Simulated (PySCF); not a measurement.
Molecule: `C=C(C)[SiH2]C`, C₄H₁₀Si.

Structure with atom numbers: `[CH2:1]=[C:2]([CH3:3])[SiH2:4][CH3:5]` (H(Xn): hydrogen on atom n). Ha(C1) is cis to C3; Hb(C1) is trans to C3.

Geometry PBE0-D3(BJ)/def2-SVP throughout; GIAO in PySCF 2.14, gas phase, one conformer, non-relativistic; equivalent atoms averaged; basis pcSseg-1.

**Question.** How do the shifts δ (against TMS at the same level) depend on the functional? (a selection of nuclei; ppm; last column core-seconds on 1 thread of an Arm Neoverse V1, shared host; the GGAs took longer than the global hybrids here, which isn't the general rule, and the cause wasn't traced)

**Answer.** 
```
functional                    kind     C2     C1    C3    Si4  Ha(C1)  Hb(C1)  H(Si4)  H(C3)  H(C5)  core-s
        HF            Hartree–Fock  151.1  137.2  22.4  -29.4    5.85    5.76    4.02   1.88   0.26     5.2
       LDA                     LDA  159.3  140.8  26.4  -35.1    5.91    5.88    4.61   1.97   0.24      15
       PBE                     GGA  151.4  134.5  26.4  -34.5    5.85    5.81    4.40   1.95   0.26      18
      BLYP                     GGA  153.2  133.1  26.5  -35.2    5.71    5.67    4.28   1.94   0.25      18
      BP86                     GGA  151.4  134.3  26.6  -34.5    5.84    5.79    4.39   1.96   0.25      18
      OPBE                     GGA  142.4  130.3  25.7  -32.2    5.95    5.92    4.34   1.95   0.27      18
       KT2                     GGA  141.9  126.5  25.9  -35.6    5.70    5.62    4.37   1.93   0.25      18
       KT3                     GGA  139.1  124.4  25.6  -34.1    5.69    5.62    4.18   1.92   0.26      18
     B97-D                     GGA  146.3  129.3  26.1  -33.2    5.74    5.70    4.22   1.95   0.26      18
     B3LYP           global hybrid  154.0  135.7  25.6  -33.6    5.76    5.71    4.22   1.92   0.25      11
      PBE0           global hybrid  152.0  137.2  25.4  -32.6    5.90    5.85    4.31   1.93   0.25      10
  mPW1PW91           global hybrid  151.8  137.2  25.4  -32.3    5.88    5.83    4.27   1.92   0.25      11
      WP04           global hybrid  151.2  134.5  26.0  -32.5    5.54    5.52    3.63   1.83   0.24      12
     B97-2           global hybrid  148.2  133.7  25.3  -32.1    5.83    5.78    4.21   1.92   0.25      11
 BHandHLYP           global hybrid  154.1  137.7  24.3  -31.7    5.79    5.73    4.11   1.90   0.25      11
 CAM-B3LYP  range-separated hybrid  156.0  138.8  24.5  -33.3    5.81    5.75    4.21   1.89   0.24      15
   wB97X-D  range-separated hybrid  152.1  138.0  24.9  -32.5    5.88    5.82    4.26   1.89   0.24      15
   LC-wPBE  range-separated hybrid  154.6  142.7  23.7  -31.9    5.98    5.93    4.20   1.85   0.22      21
```

**Question.** Which nucleus among those listed moves most, in ppm?

**Answer.** C2 (fully substituted alkene carbon): from 139.1 ppm with KT3 to 159.3 ppm with LDA. The smallest spread is 0.04 ppm, at H(C5). Proton shifts span only some 12 ppm, so a few tenths of a ppm matter as much there as several ppm in carbon.
